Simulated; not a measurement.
Ta II, configuration [Xe] 4f14 5d3 6p1 (not the ground configuration). Calculated with a radial shooting solver on a logarithmic mesh with Libxc functionals: scalar-relativistic Kohn-Sham, PBE, spin-polarised, spherical densities, finite nucleus; open shells are filled with parallel spins first (spin-orbit coupling, left out, can overturn this in heavy ions); Fermi nuclear charge, rms radius 5.3507 fm.

Normalised radial functions P(r) = r R(r), r in bohr:

```
   r/bohr * 4f up, o 4f down, + 5d down (the largest magnitude, 1.26, reaches the edge; | marks zero, & curves that meet)
 0.000686                             &
0.0009372                             &
  0.00128                             &
 0.001749                             &
  0.00239                             &
 0.003265                             &
  0.00446                             &
 0.006093                             &
 0.008324                             &
  0.01137                             &
  0.01554                             &
  0.02106                             &
  0.02877                             &+
   0.0393                             &+
  0.05369                             |&+
  0.07335                             |& +
   0.1002                             |  &+
   0.1369                             |   +  &
    0.187                             | +          &
   0.2555                          +  |                   &
    0.349                       +     |                         &
   0.4768                       +     |                          &
   0.6514                             +                      &
     0.89                             |       +       &
    1.216                             |         &    +
    1.661                             |    &          +
    2.269                             | &          +
      3.1                             &       +
    4.235                             &   +
    5.786                             &+
    7.904                             &
     10.8                             &
```

4f up: eigenvalue -33.212 eV, 0 radial nodes, <r> = 0.642 bohr, 90 % of the charge inside 1.08 bohr. 4f down: eigenvalue -32.927 eV, 0 radial nodes, <r> = 0.637 bohr, 90 % of the charge inside 1.06 bohr. 5d down (empty): eigenvalue -10.133 eV, 2 radial nodes at r = 0.215, 0.648 bohr, <r> = 2.03 bohr, 90 % of the charge inside 3.19 bohr.

Cost: the run behind this took 0.41 s of wall time on one thread (processor not recorded).
